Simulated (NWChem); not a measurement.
|  | SMILES | formula | geometry optimised at |
|---|---|---|---|
| A | [OH][Al]([OH])[OH] | AlH3O3 | PBE0/def2-SVP |
| B | [OH][Ga]([OH])[OH] | GaH3O3 | PBE0/def2-SVP |
| C | [Br][SnH3] | SnH3Br | PBE0/def2-SVP |
| D | OB(O)O | H3BO3 | PBE0/def2-SVP |

### Question
Rank by lowest singlet excitation energy, lowest first, as NWChem gives it at CAM-B3LYP/def2-SVPD, TDA; def2 core potentials past Kr. Flexible species stand in one conformer each, which need not be the lowest.

### Answer
C (5.65 eV), B (6.54 eV), A (7.08 eV), D (7.70 eV)
